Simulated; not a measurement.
Reaction (substitution at a C–C bond): `C=COC(C)=O` + `NB(O)F` → `COB(N)F` + `C=COC=O`

Computed with an electronic-structure code on PBE0-D4/def2-TZVP structures; ΔE is electronic, products minus reactants. CCSD(T)/CBS is the MP2 limit (def2-TZVPP, def2-QZVPP) plus CCSD(T) − MP2 in def2-TZVPP, frozen cores. This one scheme is used for every species. DFT in def2-TZVPP. B3LYP here is the variant with VWN-RPA as its local correlation; programs differ in this. Each species was taken in one conformer, which may not be the lowest.

**Question.** Is it downhill or uphill in electronic energy at CCSD(T)/CBS, and by how much? (An estimate is asked.)

**Answer.** Computed: Uphill: ΔE = +90.8 kJ/mol.

**Question.** What do these levels give: PBE-D4, r2SCAN-D4, PBE0-D4, ωB97X-V, ωB97M-V, r2SCAN, B3LYP, MP2/def2-TZVPP, CCSD(T)/def2-TZVPP, HF/CBS(def2), MP2/CBS(def2), CCSD/CBS(def2)? (An estimate is asked.)

**Answer.** The calculation gave: PBE-D4 88.4, r2SCAN-D4 92.7, PBE0-D4 91.9, ωB97X-V 86.7, ωB97M-V 89.5, r2SCAN 92.6, B3LYP 84.2, MP2/def2-TZVPP 92.7, CCSD(T)/def2-TZVPP 88.4, HF/CBS(def2) 85.0, MP2/CBS(def2) 95.0, CCSD/CBS(def2) 90.8 kJ/mol.

Largest T1 diagnostic among the species: 0.015.

From PBE to PBE0 (25 % exact exchange), in def2-TZVPP and without D4, ΔE moves by +3.4 kJ/mol. In def2-TZVPP, CCSD(T) changes the Hartree–Fock value by +3.4 kJ/mol (the triples alone add −0.0 kJ/mol) and MP2 changes it by +7.7 kJ/mol.

Wall-clock times of runs on species here (7 to 12 atoms): PBE-D4/def2-TZVPP single point (4 runs), 1.4 to 3.9 s each; PBE0-D4/def2-TZVP vibrational analysis (3 runs), 46 s to 3.3 min each. They ran on 2 to 4 threads of AMD EPYC 7R13 or Arm Neoverse V1 (where recorded). Some hosts were shared, so the times are rough. The program was a development build.
